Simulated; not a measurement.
Trend from Cr2+ to Sg2+: ionisation energy by Delta-SCF between NIST ground configurations, and size. Calculated with a radial shooting solver on a logarithmic mesh with Libxc functionals: Dirac Kohn-Sham, LDA (Slater exchange, Perdew-Wang correlation), spin-unpolarised, spherical densities, point nucleus; open shells fill j = l - 1/2 first.

Cr2+: configuration [Ar] 3d4; IE (eV) 31.058; NIST (eV) 30.96; kind exp.; -e(HOMO) (eV) 23.164 (3d3/2); outermost 3d3/2; <r> outermost (bohr) 1.22; r at 0.001 e/bohr^3 (bohr) 3.13
Mo2+: configuration [Kr] 4d4; IE (eV) 27.043; NIST (eV) 27.1; kind semi-emp.; -e(HOMO) (eV) 21.118 (4d3/2); outermost 4d3/2; <r> outermost (bohr) 1.72; r at 0.001 e/bohr^3 (bohr) 3.60
W2+: configuration [Xe] 4f14 5d4; IE (eV) 25.970; NIST (eV) 26.0; kind semi-emp.; -e(HOMO) (eV) 20.395 (5d3/2); outermost 5d3/2; <r> outermost (bohr) 1.85; r at 0.001 e/bohr^3 (bohr) 3.72
Sg2+: configuration [Rn] 5f14 6d3 7s1; IE (eV) 25.917; NIST (eV) 25.8; kind semi-emp.; -e(HOMO) (eV) 21.085 (6d3/2); outermost 7s1/2; <r> outermost (bohr) 2.66; r at 0.001 e/bohr^3 (bohr) 4.05

Reference values: NIST Atomic Spectra Database (exp. = measured, semi-emp. = semi-empirical, theory = theoretical value adopted there). Spin polarisation and multiplet splitting are left out, so open shells lie too high by an amount that depends on their filling.

Beside tabulated values, note that spin-unpolarised runs miss the spin-polarisation part of the exchange energy of open shells.

Time and hardware: 8 timed runs behind this took 0.08 to 0.23 s of wall time each (median 0.14 s), on one thread (processor not recorded).
